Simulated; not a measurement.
The numbers below are computed, except where a source is named.
Species: Al+. Configuration: [Ne] 3s1.5 3p0.5 (fractional occupations, a model configuration). Level of theory: scalar-relativistic Kohn-Sham, LDA (Slater exchange, Perdew-Wang correlation), spin-polarised, spherical densities, finite nucleus; open shells are filled with parallel spins first; Fermi nuclear charge, rms radius 3.061 fm (a radial shooting solver on a logarithmic mesh with Libxc functionals).

Local quantities along the radius. ELF = 1/(1 + alpha^2) is the electron localisation function; alpha = (tau - tau_W)/tau_unif compares the Pauli kinetic energy density with that of the uniform gas (summed over spins). tau is taken from the large components.

r (bohr)    ELF     alpha
0.003851  1.000  0.008023
0.004412  1.000  0.008135
0.005054  1.000  0.008279
0.005791  1.000  0.008460
0.006634  1.000  0.008682
0.007601  1.000  0.008955
0.008639  1.000  0.009266
0.009897  1.000  0.009665
0.01134   1.000   0.01015
0.01299   1.000   0.01075
0.01488   1.000   0.01148
0.01705   1.000   0.01239
0.01954   1.000   0.01352
0.02238   1.000   0.01495
0.02564   1.000   0.01680
0.02938   1.000   0.01920
0.03339   1.000   0.02217
0.03825   0.999   0.02640
0.04383   0.999   0.03227
0.05021   0.998   0.04062
0.05753   0.997   0.05286
0.06591   0.995   0.07139
0.07551   0.990    0.1004
0.08651   0.979    0.1477
0.09911   0.951    0.2270
0.1136    0.884    0.3630
0.1301    0.738    0.5951
0.1479    0.530    0.9410
0.1694    0.327     1.436
0.1941    0.219     1.890
0.2223    0.202     1.988
0.2547    0.267     1.657
0.2919    0.416     1.185
0.3344    0.599    0.8174
0.3831    0.739    0.5936
0.4389    0.818    0.4713
0.5028    0.855    0.4110
0.5715    0.867    0.3922
0.6547    0.857    0.4079
0.7501    0.818    0.4719
0.8594    0.717    0.6282
0.9846    0.500    0.9999
1.128     0.229     1.834
1.292     0.096     3.069
1.481     0.085     3.283
1.696     0.196     2.026
1.944     0.529    0.9433
2.227     0.808    0.4870
2.531     0.881    0.3672
2.899     0.869    0.3881
3.322     0.791    0.5138
3.806     0.622    0.7791
4.36      0.367     1.313
4.995     0.144     2.436
5.723     0.039     4.961
6.557     0.008     11.09
7.512     0.001     27.40
8.606     0.000     76.03

On this mesh the ELF has minima near r = 0.22, 1.5 bohr, which separate the shells, and maxima near 0.57 (0.87), 2.5 (0.88).

The calculation behind this needed 0.11 s of wall time on one thread (processor not recorded).
